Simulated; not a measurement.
Energy profile

The step: C₂H₈SSi (C[SiH](C)S) → C₂H₆SSi (C[Si](C)=S) + H₂; bonds formed: H2–H4; bonds broken: Si1–H2, S3–H4 (atoms numbered as in the saddle structure below).

| atom | x (Å) | y (Å) | z (Å) |
| --- | --- | --- | --- |
| Si1 | 0.0420 | -0.3164 | -0.3879 |
| H2 | -0.6414 | 0.8769 | -1.4156 |
| S3 | 0.2508 | -1.6572 | -1.8908 |
| H4 | -0.4395 | 0.0803 | -1.9379 |
| C5 | 1.4959 | 0.6366 | 0.2569 |
| C6 | -1.3288 | -0.4682 | 0.8513 |
| H7 | 2.0695 | -0.0299 | 0.9107 |
| H8 | 2.1516 | 0.9383 | -0.5610 |
| H9 | 1.1984 | 1.5132 | 0.8366 |
| H10 | -1.0430 | -1.2405 | 1.5742 |
| H11 | -2.2503 | -0.7953 | 0.3679 |
| H12 | -1.5054 | 0.4621 | 1.3957 |

Electronic energies by CCSD(T) at an estimated basis limit (MP2 extrapolated from triple and quadruple zeta, plus CCSD(T) − MP2 in triple zeta), on PBE0-D4/def2-TZVP structures; C₂H₈SSi, singlet; no counterpoise correction. Program: an electronic-structure code. Basis: def2-TZVPP and def2-QZVPP. Cores are frozen in the correlated methods. Extrapolation: Hartree–Fock as exp(−7.88 √X), correlation as X^−2.97.

Give the profile in eV, counted from the start structure. (An estimate is asked for; the value comes from the calculation.)

The calculation gives:
```csv
point,eV
start structure,0.000
saddle,2.129
end structure,1.188
"separated: C₂H₆SSi (linked as [CH3][Si]([CH3])[S]; Si1, S3, C5, C6, H7, H8, H9, H10, H11, H12; singlet) + H₂ (H2, H4; singlet)",1.225
```

T1 diagnostic: at most 0.015.

For scale, one of the runs: CCSD(T)/def2-TZVPP, 258 basis functions, launched by `dft run in.yaml --threads 4 --pin off --events-out ev --progress --plain --max-ram 9574MiB`. Time: 110 s of wall clock on 4 CPU threads of an Arm Neoverse V1; the host was shared. Peak host memory: 5.6 GiB.
